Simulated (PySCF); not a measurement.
**Pauling's electronegativity from computed bond energies: partners of K**

CCSD(T) in PySCF with def2-SVP on every atom (core potentials on Rb, Cs, At), for the lowest determinant that a PBE0 search found; no spin–orbit coupling. De of K2 is 0.51 eV.

| B | De(B₂) (eV) | De(KB) (eV) |
| --- | --- | --- |
| Cs | 0.35 | 0.45 |
| Rb | 0.35 | 0.46 |
| At | 1.36 | 2.95 |

Task: With Δ = De(KB) − [De(K₂) + De(B₂)]/2, give Δ and the electronegativity difference √(Δ/eV).

Result: 

| B | Δ (eV) | √Δ |
| --- | --- | --- |
| Cs | 0.02 | 0.14 |
| Rb | 0.03 | 0.17 |
| At | 2.02 | 1.42 |

The rule was made for single bonds and measured bond energies; here it is fed with computed well depths. With the arithmetic mean Δ turns negative when the two homonuclear bonds differ much, as for alkali hydrides.

Correlated steps freeze the inner cores (0 to 10 orbitals); shallow outer-core shells are correlated. Weak bonds: Cs2, CsK, KRb, Rb2. Basis-set superposition, not corrected here, can be much of De in a small basis, most of all at correlated wavefunction levels. These are scalar-relativistic numbers at best; spin–orbit coupling would shift them, the dissociation energy most. Where the molecule has an RHF reference, its open-shell atoms are computed with UHF.
